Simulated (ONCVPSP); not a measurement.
## At: ONCV pseudisation with PBEsol, scalar-relativistic reference atom.

ONCVPSP 4.0.1 input, shortened (lines: element, Z, core and valence counts, functional; n l f; lmax; l rc ep ncon nbas qcut; lloc lpopt rc5 dvloc0; l nproj debl; icmod fcfact rcfact), PBEsol, scalar-relativistic:

```
  At 85.00   13    2  -116133      upf
    1    0    2.00
    2    0    2.00
    2    1    6.00
    3    0    2.00
    3    1    6.00
    3    2   10.00
    4    0    2.00
    4    1    6.00
    4    2   10.00
    4    3   14.00
    5    0    2.00
    5    1    6.00
    5    2   10.00
    6    0    2.00
    6    1    5.00
    1
    0    1.85    0.00    3    8    3.50
    1    2.25    0.00    4    8    5.10
    0    5    1.85    0.00
    0    0    1.20
    1    1    0.80
    3    4.00    1.25
```

- Cutoffs needed: 21 Ha and 59 Ha (the cutoffs (Ha) at which the residual kinetic energy of the hardest occupied pseudo-wave falls to 1 and 0.1 mHa per electron)
- Ghost test: no bound ghost flagged; no localised positive-energy state flagged
- Largest excitation error: -82 meV (all-electron minus pseudo) for 6s2 6p2, out of 4 test configurations
- rms error of d²Exc/dni dnj: 7.90 mHa without and 2.02 mHa with the model core

The ONCVPSP run behind this took 2.6 s on one thread (processor not recorded).
